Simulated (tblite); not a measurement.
C₅H₁₂FN (charge +1 and doublet state).
SMILES with atom numbers: `[CH3:1][CH2:2][C@H:3]([CH2:4][NH2+:5])[CH2:6][F:7]` (hydrogens: H8, H9, H10 on C1; H11, H12 on C2; H13 on C3; H14, H15 on C4; H16, H17 on N5; H18, H19 on C6)

Computed geometry: GFN2-xTB, gas phase. This method treats the open shell by occupation alone, without spin polarisation.

Problem. Give the optimised bond lengths and angles.

Solution. 
| bond | length (Å) |
| --- | --- |
| C1–C2 | 1.523 |
| C2–C3 | 1.527 |
| C3–C4 | 1.608 |
| C4–N5 | 1.384 |
| C3–C6 | 1.519 |
| C6–F7 | 1.364 |
| C1–H8, C1–H9, C1–H10 | 1.089 |
| C2–H11 | 1.092 |
| C2–H12 | 1.092 |
| C3–H13 | 1.094 |
| C4–H14 | 1.090 |
| C4–H15 | 1.097 |
| N5–H16 | 1.009 |
| N5–H17 | 1.008 |
| C6–H18 | 1.095 |
| C6–H19 | 1.099 |

Bonds in one row agree within 0.01 Å and their mean is given. A selection of angles:
| angle | degrees |
| --- | --- |
| C2–C1–H8 | 112.7 |
| C2–C1–H9 | 110.8 |
| C2–C1–H10 | 108.5 |
| H8–C1–H9 | 107.9 |
| H9–C1–H10 | 109.9 |
| C1–C2–C3 | 110.3 |
| C1–C2–H11 | 111.4 |
| C1–C2–H12 | 107.6 |
| C3–C2–H11 | 109.1 |
| C3–C2–H12 | 111.2 |
| H11–C2–H12 | 107.2 |
| C2–C3–C4 | 107.8 |
| C2–C3–C6 | 112.6 |
| C2–C3–H13 | 110.6 |
| C4–C3–C6 | 108.7 |
| C4–C3–H13 | 107.9 |
| C6–C3–H13 | 109.2 |
| C3–C4–N5 | 112.4 |
| C3–C4–H14 | 107.6 |
| C3–C4–H15 | 103.9 |
| N5–C4–H14 | 110.1 |
| N5–C4–H15 | 111.4 |
| H14–C4–H15 | 111.3 |
| C4–N5–H16 | 120.7 |
| C4–N5–H17 | 121.3 |
| H16–N5–H17 | 117.4 |
| C3–C6–F7 | 110.3 |
| C3–C6–H18 | 113.8 |
| C3–C6–H19 | 109.7 |
| F7–C6–H18 | 107.4 |
| F7–C6–H19 | 107.1 |
| H18–C6–H19 | 108.4 |

Dihedral angles: C1–C2–C3–C4 -161° (antiperiplanar); C2–C3–C4–N5 168° (antiperiplanar); C2–C3–C6–F7 63° (synclinal).

N5 (nitrogen bonded to C and 2 H) is planar (angles 121.3°, 120.7° and 117.4°, sum 359.4°, 0.05 Å off the plane of its three neighbours). The C–C distances run from 1.519 Å (C3–C6, drawn single) to 1.608 Å (C3–C4, drawn single), a spread of 0.089 Å. Of the pairs four or more bonds apart, F7···H15 is among the closest relative to their van der Waals radii: 2.35 Å, 88 % of the sum of Bondi's values.

Point group: C1 (no symmetry element, even within 0.4 Å). Its GFN2-xTB frequencies are all real (lowest 55 cm⁻¹). Torsions: C1–C2–C3–C4 -161°, C2–C3–C4–N5 168°, C3–C4–N5–H 75° and -96°, C2–C3–C6–F7 63°. 3 starts were optimised and ended at 0.00, 1.13 and 1.32 kcal/mol (GFN2-xTB); the lowest of these is shown.

Time: 0.55 s. Hardware: Arm Neoverse V1, one thread (shared host). These figures are those of the optimisation.

One conformer stands for the species.
